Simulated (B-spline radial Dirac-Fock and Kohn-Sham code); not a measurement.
X-ray lines that fill the L2 vacancy in Th⁶⁺

System: Th⁶⁺, 1s2 2s2 2p6 3s2 3p6 3d10 4s2 4p6 4d10 4f14 5s2 5p6 5d10 6s2 6p4.

Input file task.json (cfg lists n, l and occupation; rrms is the nuclear radius in fm):

```json
{"items": [{
  "Z": 90,
  "q": 6,
  "cfg": [[1, 0, 2], [2, 0, 2], [2, 1, 6], [3, 0, 2], [3, 1, 6], [3, 2, 10], [4, 0, 2], [4, 1, 6], [4, 2, 10], [4, 3, 14], [5, 0, 2], [5, 1, 6], [5, 2, 10], [6, 0, 2], [6, 1, 4]],
  "A": 232,
  "rrms": 5.7848,
  "do": ["binding", "quiet", "decay"],
  "holes": ["K", "L1", "L2", "L3", "M1", "M2", "M3", "M4", "M5", "N1", "N2", "N3", "N4", "N5", "N6", "N7"]
}]}
```

Run with: `python xray_run.py task.json out`

Model: independent-particle radiative and Coulomb Auger rates from relativistic LDA hole-state orbitals, with Dirac-Fock energies. Program: a radial B-spline solver.

```
 line  multipole  energy (eV)  width (meV)  share (%)
   Lη         E1      14501.6         79.0       2.08
L2-M3         E2      15639.5         3.90      0.103
  Lβ1         E1      16200.0         2910       76.7
  Lγ5         E1      18357.2         21.4      0.564
L2-N3         E2      18719.9         1.16     0.0305
  Lγ1         E1      18974.6          643       16.9
L2-N6         E2      19348.7         3.79     0.0999
L2-O1         E1      19396.2         5.45      0.144
  Lγ6         E1      19601.0          124       3.26
L2-P1         E1      19656.3         1.28     0.0336
```

The listed lines hold 100.0 % of the radiative rate. The radiative width is 3.79 eV in the length form and 3.89 eV in the velocity form; the two differ because the transition energies are not eigenvalue differences of the potential that gave the orbitals.

Values without a named source are computed, but for edge energies of neutral atoms, which are taken from tables.
